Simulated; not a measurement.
Values are calculated unless marked as measured or tabulated.
All-electron atom: K2.75+ in [Ne] 3s2 3p(up 2.75, down 1.5) (fractional occupations, a model configuration).

Code: a radial shooting solver on a logarithmic mesh with Libxc functionals. Model: scalar-relativistic Kohn-Sham, SCAN, spin-polarised, spherical densities, finite nucleus; meta-GGA in the generalised Kohn-Sham scheme; Fermi nuclear charge, rms radius 3.4349 fm.

Energy parts (eV):
total: -16320.991
kinetic: 16421.687
electron-nucleus: -38266.700
Hartree: 6410.687
exchange-correlation: -886.664

Orbitals (lengths in bohr, moments of r in powers of bohr; <r^-3> diverges for s and p1/2; r(90%) holds 90 % of the orbital's charge):
| orbital | occ. | eigenvalue (eV) | r(90%) | <1/r> | <r^-3> | <r> |
|---|---|---|---|---|---|---|
| 1s up | 1 | -3578.120 | 0.145 | 18.71 | - | 0.08107 |
| 1s down | 1 | -3577.622 | 0.145 | 18.71 | - | 0.08106 |
| 2s up | 1 | -397.3431 | 0.601 | 3.822 | - | 0.3858 |
| 2s down | 1 | -397.0872 | 0.601 | 3.819 | - | 0.3858 |
| 2p up | 3 | -322.0416 | 0.577 | 3.711 | 155.9 | 0.3493 |
| 2p down | 3 | -321.5170 | 0.576 | 3.709 | 155.7 | 0.3494 |
| 3s up | 1 | -70.7096 | 1.80 | 1.147 | - | 1.209 |
| 3s down | 1 | -68.3648 | 1.81 | 1.140 | - | 1.217 |
| 3p up | 2.75 | -52.2749 | 1.98 | 1.039 | 17.11 | 1.302 |
| 3p down | 1.5 | -50.0419 | 2.00 | 1.031 | 16.84 | 1.314 |

The highest occupied level is 3p down at -50.042 eV. The density falls to 0.001 e/bohr^3 at r = 2.92 bohr. The electron density at the nucleus is 5210 e/bohr^3 (large components only). The spin density at the nucleus is 0.2893 e/bohr^3 (1s -0.4033, 2s 0.3377, 3s 0.3548).

The run behind this took 0.18 s of wall time on one thread (processor not recorded).
